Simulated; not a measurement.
Program: an electronic-structure code. Geometries: PBE0-D4/def2-TZVP. ΔE: electronic, gas phase. CCSD(T)/CBS is the MP2 limit (def2-TZVPP, def2-QZVPP) plus CCSD(T) − MP2 in def2-TZVPP, frozen cores. Elements past krypton have def2 core potentials. For Sn outer-core shells are correlated without core-valence functions, which leaves a few kJ/mol of doubt a bond. Each species was taken in one conformer, which may not be the lowest.

Consider the redistribution: `[SiH3][SnH2][SH]` + `O[SiH](Cl)CF` → `F[CH2][SnH2][SiH3]` + `O[SiH](S)Cl`.

`[SiH3][SnH2][SH]`:

Z-matrix (Å, degrees):
```
Si
Sn 1 2.560
H 1 1.486 2 109.5
H 1 1.485 2 109.5 3 119.9
H 1 1.485 2 109.6 3 -119.9
S 2 2.414 1 105.4 3 -179.4
H 2 1.710 1 113.2 3 -61.3
H 2 1.710 1 113.2 3 62.6
H 6 1.343 2 94.2 1 -179.2
```

`O[SiH](Cl)CF`:

Z-matrix (Å, degrees):
```
Si
Cl 1 2.053
C 1 1.886 2 107.6
O 1 1.630 2 111.3 3 -120.8
H 1 1.476 2 108.5 3 121.3
F 3 1.394 1 108.6 2 -72.4
H 3 1.094 1 112.6 2 47.7
H 3 1.096 1 110.7 2 169.1
H 4 0.960 1 117.4 2 68.1
```

`F[CH2][SnH2][SiH3]`:

Z-matrix (Å, degrees):
```
C
Sn 1 2.175
F 1 1.387 2 109.7
H 1 1.093 2 110.5 3 119.4
H 1 1.093 2 111.0 3 -119.7
Si 2 2.561 1 109.1 3 -45.9
H 2 1.713 1 107.5 3 -167.3
H 2 1.710 1 108.5 3 76.1
H 6 1.487 2 109.7 1 -55.1
H 6 1.487 2 110.3 1 -174.9
H 6 1.485 2 110.1 1 64.9
```

`O[SiH](S)Cl`:

Cartesian coordinates in Å:
```
O 0.275 -1.576 0.532
Si 0.353 -0.133 -0.218
S -0.303 1.368 1.139
Cl -0.830 -0.057 -1.895
H -0.557 -1.831 0.935
H 1.748 0.019 -0.658
H -0.685 2.210 0.165
```

```csv
species,CCSD(T)/CBS(def2) energy (Eh)
`[SiH3][SnH2][SH]`,-904.49804
`O[SiH](Cl)CF`,-964.37760
`F[CH2][SnH2][SiH3]`,-645.12275
`O[SiH](S)Cl`,-1223.74620
```

Work out ΔE.

ΔE = (-645.12275) + (-1223.74620) − (-904.49804) − (-964.37760) = 0.00669 Eh = +17.6 kJ/mol.

Largest T1 diagnostic among the species: 0.013.

In def2-TZVPP, CCSD(T) changes the Hartree–Fock value by −15.2 kJ/mol (the triples alone add −2.0 kJ/mol) and MP2 changes it by −16.5 kJ/mol. From PBE to PBE0 (25 % exact exchange), in def2-TZVPP and without D4, ΔE moves by +3.1 kJ/mol.

Wall-clock times of runs on species here (7 to 11 atoms): PBE0-D4/def2-TZVPP single point (4 runs), 2.9 to 6 s each on 2 to 4 threads; MP2/def2-QZVPP single point (4 runs), 19 to 40 s each on 2 to 4 threads; PBE0-D4/def2-TZVP relaxation (4 runs), 42 to 51 s each on 2 to 4 threads; CCSD(T)/def2-TZVPP single point (4 runs), 72 s to 4.5 min each on 2 to 4 threads; PBE0-D4/def2-TZVP vibrational analysis (2 runs), 1.8 to 5.4 min each on 2 threads. They ran on AMD EPYC or Arm Neoverse V1. The hosts were shared, and the program was a development build.
